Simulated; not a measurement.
Input:
A basis named .json is the Basis Set Exchange file of that set.

Input:
```yaml
crystal:
  periodic: [false, false, false]
  atoms:
    - {symbol: Mo, position_ang: [-0.11954773, 0.03556090, 0.02608223]}
    - {symbol: H, position_ang: [0.73311633, -0.90294857, 1.26910140]}
    - {symbol: H, position_ang: [0.91259540, 1.46497638, 0.02768451]}
    - {symbol: H, position_ang: [0.70726956, -1.04336429, -1.09948497]}
    - {symbol: H, position_ang: [0.21405614, -0.52490435, -1.62543823]}
    - {symbol: H, position_ang: [0.99316679, -1.25159023, 0.49482124]}
    - {symbol: H, position_ang: [1.46080048, 0.76427337, -0.16213779]}
basis:
  gaussian:
    orbitals: def2-TZVPP
    fitting: {mean_field: def2-universal-jkfit, correlation: def2-TZVPP-RIFIT.json}
total_charge: 1
magnetization: {spin_polarized: true, initial_magnetization: 1}
correlation: {method: mp2, electrons: outside_noble_gas}
```

Question: Which total energy does the run end on?

Answer: -70.90069 Eh (RI-MP2/def2-TZVPP). The basis has 140 functions.

The spin state was set by rule; other spins were not relaxed.
